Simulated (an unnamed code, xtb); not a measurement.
# C3H8Si2: 9 structures ranked

9 gas-phase structures of C3H8Si2, from a drawn sample of its isomers (lower ones may exist). Each was relaxed with GFN2-xTB; where two conformers were screened, the lower at r2SCAN-D4/def2-SVP is listed:

A. `C#CC[SiH2][SiH3]`, a singlet
B. `[SiH3]C1=CC[SiH2]1`, a singlet
C. `[SiH3][C@@H]1C=C[SiH2]1`, a singlet
D. `C[SiH2]C#C[SiH3]`, a singlet
E. `C#C[SiH2][SiH2]C`, a singlet
F. `C=C1C[SiH2][SiH2]1`, a singlet
G. `C#C[SiH2]C[SiH3]`, a singlet
H. `C1=C[SiH2][SiH2]C1`, a singlet
I. `C=C1[SiH2]C[SiH2]1`, a singlet

Question: Make a reasoned guess at their ranking by r2SCAN-D4/def2-SVP single-point energy.

Answer: Calculated order at r2SCAN-D4/def2-SVP: H (0.000), I (0.441), D (0.802), B (0.832), F (0.859), C (0.903), G (1.185), E (1.218), A (1.710) eV. Less than 1 kcal/mol parts D and B; B and F; G and E, so the order within those pairs means little.

Energies above the lowest of each column, in eV; the last columns are at PBE0-D3(BJ)/def2-SVP geometries and were run for some of them only (a dash: not run or not comparable):

```tsv
structure	GFN2-xTB	HF/STO-3G	r2SCAN-D4/def2-SVP	PBE0-D3(BJ)/def2-SVP	CCSD(T)/def2-SVP + ΔMP2/def2-TZVPP
H	0.000	0.000	0.000	0.000	0.000
I	0.684	0.816	0.441	0.421	0.240
D	0.550	0.851	0.802	1.034	–
B	0.434	1.222	0.832	0.813	–
F	0.617	1.201	0.859	0.792	0.759
C	0.524	1.415	0.903	–	–
G	0.938	1.442	1.185	–	–
E	1.188	1.272	1.218	–	–
A	0.992	1.931	1.710	–	–
```

Every level run on H puts it lowest or level with the lowest. Flexible structures stand in one conformer each, not always the lowest. Frequencies (GFN2-xTB) were run for F, H, I alone. The ΔMP2 step shifts differences by up to 0.155 eV, which makes them less sure. ΔMP2 is the change of the MP2 energy from the smaller to the larger basis.

Over these structures GFN2-xTB departs from r2SCAN-D4/def2-SVP by 0.197 eV on average once a common shift is removed. The r2SCAN-D4/def2-SVP energy: about 1.9 s on a shared host (unnamed code, xtb 6.7.1).

Hardware for the timed runs behind this: 2 threads of Intel Xeon. The machines were shared with other jobs. The unnamed code was a development build.
